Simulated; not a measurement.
Reaction (redistribution): `CNBCN` + `N[SiH2]F` → `BNC` + `NC[SiH](N)F`

Calculated with an electronic-structure code (gas phase, PBE0-D4/def2-TZVP geometries, no zero-point term in ΔE). CCSD(T)/CBS is the MP2 limit (def2-TZVPP, def2-QZVPP) plus CCSD(T) − MP2 in def2-TZVPP, frozen cores. DFT in def2-TZVPP. One conformer a species, not always the lowest.

```
             level  ΔE (kcal/mol)
            PBE-D4           -2.5
SCS-MP2/def2-TZVPP           -2.1
```

Task: What does CCSD(T)/CBS give? (Estimate.)

Result: The calculation gave: -2.3 kcal/mol. The listed levels differ from it by -0.2, 0.2 kcal/mol.

Largest T1 diagnostic among the species: 0.012.

The D4 term adds −1.2 kcal/mol with B3LYP and −0.6 kcal/mol with PBE0; it sums over pairs of atoms, weighted by their polarisabilities, and B3LYP, whose exchange is more repulsive, gets the larger term. In def2-TZVPP, CCSD(T) changes the Hartree–Fock value by −1.2 kcal/mol (the triples alone add −0.2 kcal/mol) and MP2 changes it by −1.3 kcal/mol.

B3LYP here is the variant with VWN-RPA as its local correlation; programs differ in this.

CCSD(T)/CBS has its own doubt, a few kJ/mol and more with outer-core shells, so smaller differences from it don't rank the levels.

Wall-clock times of runs on species here (7 to 14 atoms): PBE0-D4/def2-TZVPP single point (4 runs), 0.85 to 3.1 s each; CCSD(T)/def2-TZVPP single point (4 runs), 10 s to 3.3 min each. They ran on 2 to 4 threads of Arm Neoverse V2 or Intel Xeon Platinum 8259CL (where recorded). Some hosts were shared, so the times are rough. The program was a development build.
